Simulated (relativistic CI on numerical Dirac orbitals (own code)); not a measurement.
Computed by Dirac-Coulomb-Breit CI, separate exchange-only KLI orbitals for each configuration, model QED, unscaled Slater integrals (own radial code, finite nucleus).

CI space (outside the closed core [Kr] 4d10): 4f¹⁴5s²5p⁶, 4f¹⁴5s²5p⁵5d, 4f¹⁴5s5p⁶5d, 4f¹⁴5s²5p⁵5f, 4f¹⁴5s²5p⁵5g, 4f¹⁴5s5p⁶5f, 4f¹⁴5s²5p⁵6s, 4f¹⁴5s5p⁶5g, 4f¹⁴5s²5p⁵6p, 4f¹³5s²5p⁶5d, 4f¹⁴5s5p⁶6s, 4f¹⁴5s²5p⁵6d, 4f¹⁴5s5p⁶6p, 4f¹⁴5s²5p⁵6f, 4f¹⁴5s²5p⁵7s, 4f¹⁴5p⁶5d5f, 4f¹⁴5p⁶5d², 4f¹⁴5p⁵5d³, 4f¹⁴5p⁵5d²5f, 4f¹⁴5p⁵5d²5g, 4f¹⁴5p⁵5d²6s, 4f¹⁴5p⁶5f², 4f¹⁴5p⁵5d5f², 4f¹⁴5p⁵5f³, 4f¹⁴5p⁵5f²5g, 4f¹⁴5p⁵5f²6s, 4f¹⁴5p⁶5g², 4f¹⁴5p⁵5d5g², 4f¹⁴5p⁵5f5g², 4f¹⁴5p⁵5g³, 4f¹⁴5p⁵5g²6s. Double excitations out of closed p, d and f shells are left out; levels of such configurations are missing from the list, as are those of other unlisted configurations, and high levels can miss mixing partners. These lack a partner that the ground configuration has and come out too high: 4f¹⁴5s²5p⁵6p, 4f¹³5s²5p⁶5d, 4f¹⁴5s²5p⁵6d, 4f¹⁴5s²5p⁵6f, 4f¹⁴5s²5p⁵7s.

At this charge energies of transitions that change n are usually good to better than 1 %, and those within a shell (Δn = 0) to a few per cent.

Outline of the computed level scheme of Cf XXXI. Lowest level of each configuration: 4f¹⁴5s²5p⁶ ¹S0 at 0.000 eV; 4f¹⁴5s²5p⁵5d ³P°0 at 115.464 eV; 4f¹⁴5s²5p⁵5f ³D1 at 285.187 eV; 4f¹⁴5s5p⁶5d ³D1 at 314.701 eV; 4f¹⁴5s²5p⁵6s ³P°2 at 321.000 eV; 4f¹⁴5s²5p⁵6p ³P1 at 359.225 eV; 4f¹⁴5s²5p⁵5g ³F°2 at 434.221 eV.

Some strong electric-dipole decays among the lowest 45 levels: 4f¹⁴5s²5p⁵5d ¹P°1 → 4f¹⁴5s²5p⁶ ¹S0 (3.2e+12 s⁻¹); 4f¹⁴5s²5p⁵6s ¹P°1 → 4f¹⁴5s²5p⁶ ¹S0 (1.6e+12 s⁻¹); 4f¹⁴5s5p⁶5d ³D1 → 4f¹⁴5s²5p⁵5d ³P°1 (1.2e+12 s⁻¹); 4f¹⁴5s²5p⁵5d ¹P°1 → 4f¹⁴5s²5p⁶ ¹S0 (1.1e+12 s⁻¹); 4f¹⁴5s5p⁶5d ³D2 → 4f¹⁴5s²5p⁵5d ³F°3 (1.0e+12 s⁻¹); 4f¹⁴5s5p⁶5d ³D3 → 4f¹⁴5s²5p⁵5d ³F°4 (9.8e+11 s⁻¹); 4f¹⁴5s²5p⁵5f ³G3 → 4f¹⁴5s²5p⁵5d ³F°2 (9.4e+11 s⁻¹); 4f¹⁴5s²5p⁵5f ³G4 → 4f¹⁴5s²5p⁵5d ³F°3 (9.2e+11 s⁻¹).

LS names give the leading component of a level, which can be under half, so a name can repeat, a term be missing and a line seem to break the LS rules.

Run time: the run behind this took 6.5 s on one thread of Arm Neoverse V2. The host was shared with other jobs, which can slow a run.
